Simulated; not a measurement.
Question: Species: Hs17+. Configuration: [Rn] 5f5. Calculated with a radial shooting solver on a logarithmic mesh with Libxc functionals: Dirac Kohn-Sham, relativistic LDA (MacDonald-Vosko exchange, VWN5 correlation), spin-unpolarised, spherical densities, finite nucleus; open shells fill j = l - 1/2 first; Fermi nuclear charge, rms radius 5.97 fm (estimated from 0.836 A^(1/3) + 0.57 fm). Some entries of the table are withheld. Estimate them.

orbital,occ.,eigenvalue (eV),<r> (bohr),r(max) (bohr)
1s1/2,2,-172325.1,0.01059,0.005858
2s1/2,2,-34722.43,0.04346,0.03739
2p1/2,2,-33769.00,0.03412,0.02502
2p3/2,4,-25107.91,0.04672,0.03626
3s1/2,2,-9500.380,0.1144,0.1069
3p1/2,2,-9044.697,0.1062,0.09763
3p3/2,4,-6964.258,0.1286,0.1195
3d3/2,4,-6256.184,0.1097,0.09051
3d5/2,6,-5881.440,0.1160,0.09599
4s1/2,2,-2928.552,0.2454,(1)
4p1/2,2,(2),0.2411,0.2307
4p3/2,4,(3),0.2826,0.2711
4d3/2,4,-1781.180,0.2740,(4)
4d5/2,6,-1681.856,0.2853,(5)
4f5/2,6,-1231.382,0.2645,0.2192
4f7/2,8,-1202.349,0.2698,0.2237
5s1/2,2,-1004.599,0.4843,0.4712
5p1/2,2,-907.9020,0.4927,0.4764
5p3/2,4,-737.7776,0.5694,0.5508
5d3/2,4,-594.5079,0.5981,(6)
5d5/2,6,-568.3071,0.6199,(7)
6s1/2,2,-424.4960,0.9161,0.8978
5f5/2,5,(8),0.6861,0.6266
5f7/2,0,(9),0.6969,0.6368
6p1/2,2,-385.4539,0.9548,0.9318
6p3/2,4,-335.0383,1.082,1.064

Answer: 
(1) 4s1/2 r(max) (bohr): 0.2364
(2) 4p1/2 eigenvalue (eV): -2709.370
(3) 4p3/2 eigenvalue (eV): -2122.588
(4) 4d3/2 r(max) (bohr): 0.2568
(5) 4d5/2 r(max) (bohr): 0.2675
(6) 5d3/2 r(max) (bohr): 0.5688
(7) 5d5/2 r(max) (bohr): 0.5896
(8) 5f5/2 eigenvalue (eV): -395.7307
(9) 5f7/2 eigenvalue (eV): -389.6167

The run behind this took 0.2 s (wall time) on one thread (processor not recorded).
